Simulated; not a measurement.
The thorium ion Th2+, 88 electrons, occupied as [Hg] 5f1.5 6p5.5 6d1 (fractional occupations, a model configuration). Method: Dirac Kohn-Sham, PBEsol, spin-unpolarised, spherical densities, point nucleus; open shells fill j = l - 1/2 first; computed with a radial shooting solver on a logarithmic mesh with Libxc functionals.

Normalised radial functions P(r) = r R(r) (large component), r in bohr:

r           5d3/2    6p1/2
0.001214   0.0001   0.0109
0.001413   0.0001   0.0126
0.001645   0.0002   0.0146
0.00193    0.0003   0.0171
0.002247   0.0004   0.0200
0.002616   0.0005   0.0233
0.00307    0.0007   0.0276
0.003574   0.0010   0.0324
0.004194   0.0015   0.0384
0.004883   0.0022   0.0452
0.005684   0.0031   0.0531
0.00667    0.0045   0.0629
0.007765   0.0065   0.0736
0.00904    0.0093   0.0857
0.01061    0.0136   0.0999
0.01235    0.0194   0.1143
0.01438    0.0275   0.1290
0.01687    0.0396   0.1438
0.01964    0.0554   0.1556
0.02287    0.0767   0.1632
0.02683    0.1065   0.1637
0.03124    0.1431   0.1541
0.03637    0.1885   0.1316
0.04268    0.2454   0.0917
0.04968    0.3060   0.0380
0.05784    0.3681  -0.0287
0.06788    0.4259  -0.1055
0.07902    0.4609  -0.1725
0.09273    0.4599  -0.2195
0.108      0.4065  -0.2246
0.1257     0.2905  -0.1786
0.1475     0.0997  -0.0735
0.1717    -0.1300   0.0641
0.1999    -0.3701   0.2043
0.2346    -0.5759   0.3050
0.2731    -0.6661   0.3120
0.3179    -0.6079   0.2115
0.373     -0.3722   0.0076
0.4343    -0.0133  -0.2229
0.5056     0.4082  -0.4103
0.5933     0.8218  -0.4806
0.6907     1.0994  -0.3847
0.8041     1.2127  -0.1417
0.9436     1.1519   0.2060
1.098      0.9665   0.5335
1.279      0.7226   0.7779
1.501      0.4703   0.8947
1.747      0.2768   0.8677
2.05       0.1380   0.7290
2.387      0.0616   0.5448
2.779      0.0234   0.3599
3.261      0.0070   0.2020
3.796      0.0018   0.1009
4.419      0.0004   0.0430
5.186      0.0000   0.0145
6.037      0.0000   0.0041
7.028      0.0000   0.0009
8.248      0.0000   0.0001
9.601      0.0000   0.0000

5d3/2: eigenvalue -102.03 eV, 2 radial nodes at r = 0.158, 0.436 bohr, <r> = 0.918 bohr, 90 % of the charge inside 1.34 bohr. 6p1/2: eigenvalue -39.133 eV, 4 radial nodes at r = 0.0543, 0.160, 0.375, 0.861 bohr, <r> = 1.75 bohr, 90 % of the charge inside 2.51 bohr.

Time and hardware: the run behind this took 0.31 s of wall time on one thread (processor not recorded).
